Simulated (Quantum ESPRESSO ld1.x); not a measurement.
Values are calculated unless marked as measured or tabulated.
The mendelevium ion Md53+, configuration [Kr] 4d10 4f2 (the NIST ground configuration). Level of theory: Dirac Kohn-Sham, relativistic LDA (MacDonald-Vosko exchange, VWN5 correlation), spin-unpolarised, spherical densities, point nucleus; open shells fill j = l - 1/2 first (ld1.x of Quantum ESPRESSO 7.5).

Unscreened Slater integrals over Kohn-Sham orbitals (cm^-1). Large and small components are both included. Empty in this configuration: 4f7/2.

integral,value
"F0(4f5/2,4f5/2)",771810
"F2(4f5/2,4f5/2)",415100
"F4(4f5/2,4f5/2)",272620
"F0(4f5/2,4d5/2)",720400
"F2(4f5/2,4d5/2)",353810
"F4(4f5/2,4d5/2)",228020
"G1(4f5/2,4d5/2)",340260
"G3(4f5/2,4d5/2)",239970
"G5(4f5/2,4d5/2)",177900
"F0(4f5/2,4d3/2)",732660
"F2(4f5/2,4d3/2)",362690
"G1(4f5/2,4d3/2)",363390
"G3(4f5/2,4d3/2)",253610
"F0(4f5/2,4p3/2)",713710
"F2(4f5/2,4p3/2)",351780
"G2(4f5/2,4p3/2)",258970
"G4(4f5/2,4p3/2)",194000
"F0(4f5/2,4f7/2)",766290
"F2(4f5/2,4f7/2)",413010
"F4(4f5/2,4f7/2)",271470
"G2(4f5/2,4f7/2)",406870
"G4(4f5/2,4f7/2)",267610
"G6(4f5/2,4f7/2)",196500
"F0(4d5/2,4d5/2)",691540
"F2(4d5/2,4d5/2)",350350
"F4(4d5/2,4d5/2)",238460
"F0(4d5/2,4d3/2)",701780
"F2(4d5/2,4d3/2)",354110
"G2(4d5/2,4d3/2)",350170
"G4(4d5/2,4d3/2)",238500
"F0(4d5/2,4p3/2)",685420
"F2(4d5/2,4p3/2)",347780
"G1(4d5/2,4p3/2)",426890
"G3(4d5/2,4p3/2)",274630
"F0(4d5/2,4f7/2)",716020
"F2(4d5/2,4f7/2)",354300
"F4(4d5/2,4f7/2)",229240
"G1(4d5/2,4f7/2)",345800
"G3(4d5/2,4f7/2)",243790
"G5(4d5/2,4f7/2)",180720
"F0(4d3/2,4d3/2)",712730
"F2(4d3/2,4d3/2)",359120
"F0(4d3/2,4p3/2)",695210
"F2(4d3/2,4p3/2)",350340
"G1(4d3/2,4p3/2)",420690
"G3(4d3/2,4p3/2)",271970
"F0(4d3/2,4f7/2)",728010
"F2(4d3/2,4f7/2)",362900
"G3(4d3/2,4f7/2)",253440
"G5(4d3/2,4f7/2)",186990
"F0(4p3/2,4p3/2)",681780
"F2(4p3/2,4p3/2)",351440
"F0(4p3/2,4f7/2)",709560
"F2(4p3/2,4f7/2)",352560
"G2(4p3/2,4f7/2)",263020
"G4(4p3/2,4f7/2)",196820
"F0(4f7/2,4f7/2)",760940
"F2(4f7/2,4f7/2)",411170
"F4(4f7/2,4f7/2)",270500
"F6(4f7/2,4f7/2)",198660

Time and hardware: the calculation behind this took 0.82 s (wall time) on one thread of Intel Xeon at 2.6 GHz. The host was shared with other jobs.
